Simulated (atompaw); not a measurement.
**Pseudopotential generation for titanium: PAW (atompaw), PBE, scalar-relativistic.**

- Element: Ti (Z = 22)
- Generator: atompaw 4.2.0.5
- Type: PAW
- Functional: PBE
- Relativity: scalar-relativistic
- Frozen core: [Ne]
- Valence charge: 12
- Reference configuration: 3s2 3p6 3d2 4s1.5 4p0 (charge +0.5)
- Partial waves: 3s (bound): rc 1.15 bohr; 4s (bound): rc 1.95 bohr; 3p (bound): rc 1.45 bohr; 4p (bound, empty): rc 1.95 bohr; 3d (bound): rc 1.95 bohr; 3d channel at 1.7 Ry: rc 1.95 bohr
- Local potential: troulliermartins scheme with l = 3 at 0 Ry, radius 1.50 bohr
- Core correction: smooth core density matched at 1.40 bohr
- Augmentation charge: gaussian compensation charge, radius 1.50 bohr; PAW radius 1.95 bohr; waves and projectors: custom polynom2 7 10 vanderbiltortho

All-electron outer shells of the reference configuration (PBE, scalar-relativistic, ld1.x):

```csv
shell,level (eV),outermost node (bohr),outermost maximum (bohr)
2p,-447.70,–,0.22
3s,-66.09,0.40,0.87
3p,-42.33,0.37,0.90
3d,-7.65,–,0.98
4s,-7.32,1.24,2.85
4p,-3.93,1.38,3.57
```

(1) Estimate the cutoffs (Ry, on a coarse ladder) from which the occupation-weighted sum of valence levels, in a spherical-Bessel basis at the reference potential, stays within 10 and 1 mRy of its value at 400 Ry.

(2) Does the potential have ghost states?

(3) Is the overlap operator S = 1 + Σ q|β⟩⟨β| positive definite (Bessel basis up to 400 Ry)?

(4) Which valence shell sets the plane-wave cutoff?

Results:

(1) 35 Ry and 230 Ry.

(2) No extra level below or beside the all-electron valence levels (s, p, d, f tested).

(3) Yes: its lowest eigenvalue is 0.74 (p channel).

(4) 3p: its level needs 45 Ry to come within 1 mRy, against 30 Ry for 3s.

Time and hardware: the atompaw run behind this needed 3.2 s of wall time on one thread (processor not recorded).
